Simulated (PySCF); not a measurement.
Species: CH₉PSiSn.
Bonds: Si1–C2, C2–Sn3, Sn3–P4. Hydrogens: H5, H6, H7 on Si1; H8, H9 on C2; H10, H11 on Sn3; H12, H13 on P4.

Computed, not measured: PySCF, PBE0-D3(BJ)/def2-SVP geometry optimisation, gas phase, def2 core potentials past Kr.

Question: How far are the bound atoms from Sn3?

Answer: 4 atoms: H10 1.717 Å, H11 1.719 Å, C2 2.162 Å, P4 2.523 Å. The nearest atom not counted as bound is H9, at 2.70 Å (others tie with it).

Question: List the angles at Sn3.

Answer: 
| angle | degrees | distance of the outer atoms (Å) |
| --- | --- | --- |
| P4–Sn3–H11 | 112.7 | 3.56 |
| C2–Sn3–H11 | 109.9 | 3.19 |
| C2–Sn3–H10 | 109.6 | 3.18 |
| H10–Sn3–H11 | 109.5 | 2.81 |
| P4–Sn3–H10 | 107.7 | 3.46 |
| C2–Sn3–P4 | 107.3 | 3.78 |

Question: What is the shape at Sn3?

Answer: Tetrahedral: angles from 107.3° to 112.7°; τ4 = (360° − α − β)/141° = 0.97 with α and β the two widest (0 for a square, 1 for a tetrahedron).

Question: What are the other bond lengths?

Answer: Si1–C2 1.877 Å; Si1–H5, Si1–H6, Si1–H7 1.496 Å; C2–H8, C2–H9 1.102 Å; P4–H12, P4–H13 1.430 Å.

Question: Give some angles away from the centre.

Answer: Si1–C2–Sn3 113.7°.

Question: What are the rotational constants (commonest isotopes, rigid rotor)?

Answer: A = 2623, B = 1350, C = 955.3 MHz: an asymmetric top.

Point group: C1 (no symmetry element, even within 0.4 Å). Charge 0, singlet. No frequency check.

The values belong to the conformer `[SiH3:1][CH2:2][SnH2:3][PH2:4]`: Si1–C2–Sn3–P4 53°, H–P4–Sn3–C2 71°, H–P4–Sn3–C2 165°.

Cost: the PBE0-D3(BJ)/def2-SVP geometry optimisation behind this (13 atoms in its input) needed 68 s (wall time) on one thread of Intel Xeon Platinum 8175M, with a peak memory of 0.53 GiB. The host was shared with other jobs, which can slow a run.
